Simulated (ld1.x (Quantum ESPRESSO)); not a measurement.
What one change does to a pseudopotential (At, TM)

ld1.x (Quantum ESPRESSO) 7.5 input, shortened:

```
&input
   title='At', zed=85., rel=1, dft='PBESOL', iswitch=3,
   config='[Xe] 4f14 5d10 6s2 6p5 6d-2'
 /
 &inputp
   pseudotype=2, tm=.true., lloc=2,
   nlcc=.true., rcore=0.90
 /
3
6S  1  0   2.00   0.00  1.45  1.45  0.0
6P  2  1   5.00   0.00  2.00  2.00  0.0
6D  3  2  -2.00   0.30  2.00  2.00  0.0
 &test
   configts(1)='6s2 6p5'
 /
```

Change: core correction none.

Cutoffs: the cutoffs (Ry, on a coarse ladder) from which the occupation-weighted sum of valence levels, in a spherical-Bessel basis at the reference potential, stays within 10 and 1 mRy of its value at 400 Ry; they do not see the model core or the augmentation charge, which bear on the density cutoff. Errors are all-electron minus pseudo energies relative to the spin-unpolarised reference configuration.

Problem. Predict the effect on cutoff, ghosts and configuration errors.

Solution. The potential gets neither clearly harder nor softer (60 Ry and 120 Ry → 60 Ry and 120 Ry); both files keep a bound ghost (p, s); of the 7 tests that both files solve, the error grows in 0 and shrinks in 5 by more than 15 % and 0.3 meV (median size 46.4 → 10.2 meV).

| quantity | base | changed |
| --- | --- | --- |
| cutoff, loose | 60 Ry | 60 Ry |
| cutoff, tight | 120 Ry | 120 Ry |
| bound ghosts | s, p | s, p |
| error for 6s2 6p4, meV [ΔE 10.52 eV] | -10 | -9.3 |
| error for 6s2 6p3, meV [ΔE 29.28 eV] | -46 | -36 |
| error for 6s2 6p2, meV [ΔE 56.97 eV] | -135 | -83 |
| error for 6s1 6p5, meV [ΔE 24.10 eV] | -60 | -10 |
| error for 6s2 6p1, meV [ΔE 94.16 eV] | -312 | -130 |
| error for 6s1 6p6, meV [ΔE 12.90 eV] | -35 | -1.4 |
| error for 6s2 6p5.3, meV [ΔE -1.68 eV] | +0.5 | +0.5 |
| s: phases at 2.20 bohr within 0.05 rad from the reference energy up to (Ry; the scan ends near 5) | 0.4 | 0.4 |
| p: phases at 2.20 bohr within 0.05 rad from the reference energy up to (Ry; the scan ends near 5) | to the end of the scan | to the end of the scan |
| d: phases at 2.20 bohr within 0.05 rad from the reference energy up to (Ry; the scan ends near 5) | 0.6 | 0.6 |

 A true bound ghost makes a file unfit for plane-wave use even where its test errors are small: the radial tests pick states by their node count and pass the ghost by.

Timing: of two timed runs behind this, the shorter took 2.2 s of wall time and the longer 4.3 s, on one thread (processor not recorded).
